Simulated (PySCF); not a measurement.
Someone meant to run CASSCF(8,9)/STO-3G (PySCF) on C3H11BOSi (SMILES C[SiH2]OB(C)C), singlet, at a GFN2-xTB geometry.

Here is a job for PySCF.
```python
from pyscf import gto, scf, mcscf
import numpy

mol = gto.Mole()
mol.atom = '''
    Si    1.25838149    0.66101833    0.66657950
    C     2.68106956   -0.31066938   -0.12627620
    O    -0.10915732   -0.09339703    0.26801963
    B    -1.31377898   -0.24903650   -0.26157561
    C    -2.06450699   -1.64303107   -0.08311242
    C    -2.00730606    0.93628025   -1.07084896
    H     1.28071534    0.60249270    2.13034886
    H     1.27556565    2.05496831    0.19921799
    H     2.63212154   -0.28704488   -1.21212279
    H     2.66850957   -1.35414546    0.17779959
    H     3.63977808    0.10540996    0.16768989
    H    -2.57908175   -1.95026863   -0.99004780
    H    -2.82546079   -1.55528625    0.69081139
    H    -1.39207191   -2.44259540    0.21619849
    H    -1.89108851    0.76983387   -2.14075355
    H    -1.56396450    1.90289339   -0.84511701
    H    -3.07574911    0.99636569   -0.88099168
'''
mol.basis = 'sto-3g'
mol.verbose = 4
mol.build()

mf = scf.RHF(mol)
mf.kernel()
mc = mcscf.CASSCF(mf, 46, 8)
mc.fix_spin_(ss=0.0)
mc.kernel()
occ = numpy.linalg.eigvalsh(mc.fcisolver.make_rdm1(mc.ci, mc.ncas, mc.nelecas))[::-1]
ss = mc.fcisolver.spin_square(mc.ci, mc.ncas, mc.nelecas)[0]
print('natural occupations', occ.round(4), ' <S^2>', round(ss, 4))
```

It wrote (shortened):

```

******** <class 'pyscf.scf.hf.RHF'> ********
method = RHF
initial guess = minao
damping factor = 0
level_shift factor = 0
DIIS = <class 'pyscf.scf.diis.CDIIS'>
diis_start_cycle = 1
diis_space = 8
diis_damp = 0
SCF conv_tol = 1e-09
SCF conv_tol_grad = None
SCF max_cycles = 50
direct_scf = True
direct_scf_tol = 1e-13
Set gradient conv threshold to 3.16228e-05
Initial guess from minao.
init E= -503.106854122078
  HOMO = -0.28036036291581  LUMO = 0.150892472786061  gap/eV = 11.73499
cycle= 1 E= -502.484519273287  delta_E= 0.622  |g|= 0.487  |ddm|=  4.6
  HOMO = -0.199845652578199  LUMO = 0.357440008467422  gap/eV = 15.16452
cycle= 2 E= -502.562383039596  delta_E= -0.0779  |g|= 0.192  |ddm|= 0.899
  HOMO = -0.30285317404866  LUMO = 0.337352895520995  gap/eV = 17.42089
cycle= 3 E= -502.57291204123  delta_E= -0.0105  |g|= 0.0342  |ddm|= 0.265
  HOMO = -0.307137152211058  LUMO = 0.334191449866931  gap/eV = 17.45144
cycle= 4 E= -502.573471742872  delta_E= -0.00056  |g|= 0.00422  |ddm|= 0.0719
  HOMO = -0.305651172438483  LUMO = 0.336271215543884  gap/eV = 17.46760
cycle= 5 E= -502.573479649929  delta_E= -7.91e-06  |g|= 0.000874  |ddm|= 0.00849
  HOMO = -0.305649990490658  LUMO = 0.336472516025647  gap/eV = 17.47304
cycle= 6 E= -502.573480171191  delta_E= -5.21e-07  |g|= 0.000251  |ddm|= 0.00208
  HOMO = -0.30575398390634  LUMO = 0.336392667226876  gap/eV = 17.47370
cycle= 7 E= -502.573480217241  delta_E= -4.6e-08  |g|= 7.78e-05  |ddm|= 0.00062
  HOMO = -0.305762773225204  LUMO = 0.336399448730239  gap/eV = 17.47412
cycle= 8 E= -502.573480221619  delta_E= -4.38e-09  |g|= 1.14e-05  |ddm|= 0.00022
  HOMO = -0.305761178403715  LUMO = 0.336400709905511  gap/eV = 17.47412
cycle= 9 E= -502.573480221685  delta_E= -6.62e-11  |g|= 2.62e-06  |ddm|= 2.4e-05
  HOMO = -0.305761243033864  LUMO = 0.336400095957726  gap/eV = 17.47410
Extra cycle  E= -502.573480221688  delta_E= -2.5e-12  |g|= 9.32e-07  |ddm|= 4.78e-06
converged SCF energy = -502.573480221688
Traceback (most recent call last):
  File "input.py", line 32, in <module>
  File "site-packages/pyscf/mcscf/mc1step.py", line 870, in kernel
  File "site-packages/pyscf/mcscf/casci.py", line 878, in check_sanity
AssertionError
```

**Question.** Diagnose this run.

**Answer.** The active space reaches past the basis. The run stops with an error: `AssertionError`. Mend: 9 orbitals.
```diff
 mf.kernel()
-mc = mcscf.CASSCF(mf, 46, 8)
+mc = mcscf.CASSCF(mf, 9, 8)
 mc.fix_spin_(ss=0.0)
```
The mended run converges to -502.64485 Eh.
